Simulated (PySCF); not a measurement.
## Electronic structure of At⁺ (astatine, charge +1) at the UHF level

Configuration: [Xe] 4f14 5d10 6s2 6p4, high-spin 3P determinant. Computed with PySCF 2.14 in cc-pVDZ-PP with ECP60MDF, with scalar relativity through the core potential.

```
Total energy                                                  : -261.021658 hartree
One-electron energy                                           : -446.3834 hartree
Hartree (Coulomb) energy                                      : 203.4737 hartree
Exchange energy                                               : -18.1120 hartree
⟨S²⟩                                                          : 2.0057
⟨L²⟩                                                          : 2.014
Sum of ⟨r⟩                                                    : 32.39 bohr
Sum of ⟨r²⟩                                                   : 58.41 bohr²
Traceless quadrupole moment −½Σ⟨3z² − r²⟩ along its main axis : -3.03 e·bohr²
Time after the integrals                                      : 0.08 s of wall time on 1 thread of Intel(R) Xeon(R) Platinum 8375C CPU @ 2.90GHz (shared host)
```

```csv
shell,electrons,mean orbital energy (eV),spread (eV),"rms radius, mean of both spins (bohr)"
5s α,1,-221.82,0,0.851
5s β,1,-221.33,0,0.851
5p α,3,-148.03,0.739,0.960
5p β,3,-147.62,0.248,0.960
5d α,5,-58.835,0.849,1.20
5d β,5,-58.393,0.507,1.20
6s α,1,-35.970,0,2.09
6s β,1,-31.366,0,2.09
6p α,3,-19.348,1.494,2.66
6p β,1,-17.189,0,2.66
```

Energies and moments cover only the electrons outside the core potential. Spin-orbit coupling is strong in this species (close to jj coupling), so the high-spin LS determinant is a model state, not a physical level.
